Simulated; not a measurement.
Relaxation of CH3BFS (7 atoms, charge 1, multiplicity 1), to a largest force component of 0.015 eV/Å in at most 40 steps.

Method: RKS LDA/def2-SVP.

```xyz
7
Properties=species:S:1:pos:R:3:forces:R:3
C -0.552 1.210 -0.264 0.66 -0.46 0.11
S 0.965 0.651 -0.117 0.29 0.17 -0.03
B 0.683 -1.215 0.267 0.81 0.18 -0.03
F 1.749 -1.896 0.426 0.25 0.11 -0.01
H -0.703 2.261 -0.487 -0.01 0.95 -0.20
H -1.438 0.594 -0.154 -0.73 -0.67 0.13
H -0.396 -1.650 0.337 -1.27 -0.30 0.04
```

Question: Where does it end, and by what steps?

Answer: The forces met the threshold. Limits of this set-up: the dipole of an ion depends on the origin. After 8 steps the energy has fallen by 0.076 eV; H7 moved furthest, 0.11 Å.

```csv
step,energy less start (eV),largest force component (eV/Å),accepted
0,0.0000,1.265,yes
1,-0.0677,0.347,yes
2,-0.0663,0.369,no
3,-0.0738,0.106,yes
4,-0.0750,0.079,yes
5,-0.0745,0.118,no
6,-0.0755,0.018,yes
7,-0.0755,0.017,yes
8,-0.0755,0.004,yes
```

```xyz
7
Properties=species:S:1:pos:R:3
C -0.532 1.181 -0.258
S 1.009 0.676 -0.122
B 0.683 -1.192 0.261
F 1.739 -1.890 0.427
H -0.721 2.252 -0.485
H -1.399 0.494 -0.131
H -0.471 -1.565 0.317
```

Run time: 14 s on 1 thread of Arm Neoverse V1, on a shared host, peak memory 0.15 GiB.
